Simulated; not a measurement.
Results of a calculation; reference values are marked as such.
All-electron atom: the nobelium ion No2+ in [Xe] 4f14 5d10 5f14 6p6 7p2 (not the ground configuration).

Code: a radial shooting solver on a logarithmic mesh with Libxc functionals. Model: Dirac Kohn-Sham, PBEsol, spin-unpolarised, spherical densities, point nucleus; open shells fill j = l - 1/2 first.

Energy parts (hartree):
total: -36797.4736
kinetic: 48505.2488
electron-nucleus: -98139.4983
Hartree: 13411.1474
exchange-correlation: -574.3715

Orbitals (lengths in bohr, moments of r in powers of bohr; <r^-3> diverges for s and p1/2):
[
 {"orbital": "1s1/2", "occ.": "2", "eigenvalue (hartree)": "-5511.811", "<r>": "0.01158", "<r^-3>": "-", "<1/r>": "151.4", "<r^4>": "1.096e-07"},
 {"orbital": "2s1/2", "occ.": "2", "eigenvalue (hartree)": "-1073.001", "<r>": "0.04771", "<r^-3>": "-", "<1/r>": "39.21", "<r^4>": "0.00001405"},
 {"orbital": "2p1/2", "occ.": "2", "eigenvalue (hartree)": "-1037.239", "<r>": "0.03803", "<r^-3>": "-", "<1/r>": "38.98", "<r^4>": "7.772e-06"},
 {"orbital": "2p3/2", "occ.": "4", "eigenvalue (hartree)": "-798.4869", "<r>": "0.04974", "<r^-3>": "51740", "<1/r>": "25.71", "<r^4>": "0.00001799"},
 {"orbital": "3s1/2", "occ.": "2", "eigenvalue (hartree)": "-280.0186", "<r>": "0.1251", "<r^-3>": "-", "<1/r>": "14.01", "<r^4>": "0.0005005"},
 {"orbital": "3p1/2", "occ.": "2", "eigenvalue (hartree)": "-263.9231", "<r>": "0.1168", "<r^-3>": "-", "<1/r>": "13.87", "<r^4>": "0.0004168"},
 {"orbital": "3p3/2", "occ.": "4", "eigenvalue (hartree)": "-207.4285", "<r>": "0.1378", "<r^-3>": "13440", "<1/r>": "10.34", "<r^4>": "0.0007654"},
 {"orbital": "3d3/2", "occ.": "4", "eigenvalue (hartree)": "-183.3347", "<r>": "0.1180", "<r^-3>": "2418", "<1/r>": "10.24", "<r^4>": "0.0004710"},
 {"orbital": "3d5/2", "occ.": "6", "eigenvalue (hartree)": "-172.6801", "<r>": "0.1240", "<r^-3>": "1738", "<1/r>": "9.621", "<r^4>": "0.0005553"},
 {"orbital": "4s1/2", "occ.": "2", "eigenvalue (hartree)": "-76.08933", "<r>": "0.2696", "<r^-3>": "-", "<1/r>": "5.997", "<r^4>": "0.009684"},
 {"orbital": "4p1/2", "occ.": "2", "eigenvalue (hartree)": "-68.65769", "<r>": "0.2665", "<r^-3>": "-", "<1/r>": "5.869", "<r^4>": "0.009624"},
 {"orbital": "4p3/2", "occ.": "4", "eigenvalue (hartree)": "-53.18241", "<r>": "0.3061", "<r^-3>": "3753", "<1/r>": "4.661", "<r^4>": "0.01643"},
 {"orbital": "4d3/2", "occ.": "4", "eigenvalue (hartree)": "-41.81803", "<r>": "0.2992", "<r^-3>": "648.0", "<1/r>": "4.490", "<r^4>": "0.01624"},
 {"orbital": "4d5/2", "occ.": "6", "eigenvalue (hartree)": "-39.11121", "<r>": "0.3104", "<r^-3>": "451.4", "<1/r>": "4.270", "<r^4>": "0.01865"},
 {"orbital": "4f5/2", "occ.": "6", "eigenvalue (hartree)": "-24.12746", "<r>": "0.2922", "<r^-3>": "118.2", "<1/r>": "4.037", "<r^4>": "0.01692"},
 {"orbital": "4f7/2", "occ.": "8", "eigenvalue (hartree)": "-23.36671", "<r>": "0.2975", "<r^-3>": "108.9", "<1/r>": "3.955", "<r^4>": "0.01806"},
 {"orbital": "5s1/2", "occ.": "2", "eigenvalue (hartree)": "-18.40225", "<r>": "0.5454", "<r^-3>": "-", "<1/r>": "2.730", "<r^4>": "0.1547"},
 {"orbital": "5p1/2", "occ.": "2", "eigenvalue (hartree)": "-15.31276", "<r>": "0.5610", "<r^-3>": "-", "<1/r>": "2.611", "<r^4>": "0.1777"},
 {"orbital": "5p3/2", "occ.": "4", "eigenvalue (hartree)": "-11.23187", "<r>": "0.6440", "<r^-3>": "981.6", "<1/r>": "2.143", "<r^4>": "0.3088"},
 {"orbital": "5d3/2", "occ.": "4", "eigenvalue (hartree)": "-6.80731", "<r>": "0.7005", "<r^-3>": "146.3", "<1/r>": "1.924", "<r^4>": "0.4653"},
 {"orbital": "5d5/2", "occ.": "6", "eigenvalue (hartree)": "-6.21034", "<r>": "0.7285", "<r^-3>": "99.63", "<1/r>": "1.834", "<r^4>": "0.5455"},
 {"orbital": "5f5/2", "occ.": "6", "eigenvalue (hartree)": "-1.32026", "<r>": "0.9850", "<r^-3>": "14.91", "<1/r>": "1.343", "<r^4>": "2.654"},
 {"orbital": "5f7/2", "occ.": "8", "eigenvalue (hartree)": "-1.22904", "<r>": "1.014", "<r^-3>": "13.31", "<1/r>": "1.304", "<r^4>": "3.042"},
 {"orbital": "6s1/2", "occ.": "0", "eigenvalue (hartree)": "-3.39054", "<r>": "1.187", "<r^-3>": "-", "<1/r>": "1.143", "<r^4>": "3.532"},
 {"orbital": "6p1/2", "occ.": "2", "eigenvalue (hartree)": "-2.44382", "<r>": "1.307", "<r^-3>": "-", "<1/r>": "1.024", "<r^4>": "5.386"},
 {"orbital": "6p3/2", "occ.": "4", "eigenvalue (hartree)": "-1.76827", "<r>": "1.553", "<r^-3>": "152.8", "<1/r>": "0.8317", "<r^4>": "10.85"},
 {"orbital": "6d3/2", "occ.": "0", "eigenvalue (hartree)": "-0.76216", "<r>": "2.164", "<r^-3>": "12.40", "<1/r>": "0.5866", "<r^4>": "46.93"},
 {"orbital": "6d5/2", "occ.": "0", "eigenvalue (hartree)": "-0.71300", "<r>": "2.278", "<r^-3>": "8.105", "<1/r>": "0.5547", "<r^4>": "57.32"},
 {"orbital": "7p1/2", "occ.": "2", "eigenvalue (hartree)": "-0.57142", "<r>": "3.351", "<r^-3>": "-", "<1/r>": "0.3754", "<r^4>": "224.1"},
 {"orbital": "7p3/2", "occ.": "0", "eigenvalue (hartree)": "-0.47844", "<r>": "3.846", "<r^-3>": "22.62", "<1/r>": "0.3248", "<r^4>": "382.1"}
]

The highest occupied level is 7p1/2 at -15.549 eV. The configuration is held as typed, so some empty levels lie below it. Summed over all electrons, <r^2> = 69.24 bohr^2, which gives a Langevin (diamagnetic) susceptibility term of -54.8 x 10^-6 cm^3/mol.

Cost: the calculation behind this needed 0.32 s on one thread of Arm Neoverse N1. The host was shared, so the time is rough.
